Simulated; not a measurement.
Species: neutral meitnerium. Configuration: [Rn] 5f14 6d6 7s2 6f1 (a chosen configuration; the ground configuration is not known).

Calculated with a radial shooting solver on a logarithmic mesh with Libxc functionals: Dirac Kohn-Sham, LDA (Slater exchange, Perdew-Wang correlation), spin-unpolarised, spherical densities, point nucleus; open shells fill j = l - 1/2 first.

Energy parts (eV):
total: -1198549.91
kinetic: 1691913.52
electron-nucleus: -3303088.00
Hartree: 430179.67
exchange-correlation: -17555.11

Orbitals (lengths in bohr, moments of r in powers of bohr):
orbital,occ.,eigenvalue (eV),<r^4>,<1/r>,small-component weight
1s1/2,2,-178813.1,7.287e-08,178.0,1.94e-01
2s1/2,2,-35858.66,8.931e-06,47.10,4.76e-02
2p1/2,2,-34711.39,4.795e-06,46.74,4.77e-02
2p3/2,4,-25384.26,0.00001330,27.82,3.66e-02
3s1/2,2,-9526.531,0.0003217,16.52,1.66e-02
3p1/2,2,-9016.431,0.0002641,16.34,1.66e-02
3p3/2,4,-6774.346,0.0005510,11.29,1.33e-02
3d3/2,4,-6044.564,0.0003334,11.20,1.32e-02
3d5/2,6,-5650.087,0.0004029,10.41,1.25e-02
4s1/2,2,-2676.920,0.006101,7.017,6.42e-03
4p1/2,2,-2438.813,0.005971,6.875,6.31e-03
4p3/2,4,-1807.006,0.01129,5.153,5.03e-03
4d3/2,4,-1455.492,0.01081,4.987,4.81e-03
4d5/2,6,-1351.071,0.01263,4.707,4.54e-03
4f5/2,6,-888.4813,0.01061,4.491,4.19e-03
4f7/2,8,-858.1160,0.01141,4.386,4.08e-03
5s1/2,2,-676.8438,0.09067,3.226,2.39e-03
5p1/2,2,-574.0170,0.1011,3.101,2.27e-03
5p3/2,4,-396.5401,0.1924,2.431,1.76e-03
5d3/2,4,-252.3807,0.2643,2.223,1.52e-03
5d5/2,6,-227.0450,0.3135,2.106,1.41e-03
6s1/2,2,-120.3893,1.744,1.398,6.67e-04
6p1/2,2,-85.6048,2.465,1.275,5.69e-04
5f5/2,6,-59.8581,0.8337,1.700,9.68e-04
5f7/2,8,-54.9373,0.9314,1.654,9.27e-04
6p3/2,4,-51.7284,5.733,0.9875,3.80e-04
6d3/2,4,-14.8588,24.87,0.7131,1.99e-04
7s1/2,2,-14.8531,76.49,0.5061,1.01e-04
6d5/2,2,-12.4516,34.11,0.6594,1.70e-04
6f5/2,1,-0.4380,148200,0.06378,8.80e-07
6f7/2,0,-0.4379,148200,0.06376,8.80e-07

The highest occupied level is 6f5/2 at -0.438 eV. The density falls to 0.001 e/bohr^3 at r = 4.23 bohr.

Timing: the calculation behind this took 0.28 s of wall time on one thread (processor not recorded).
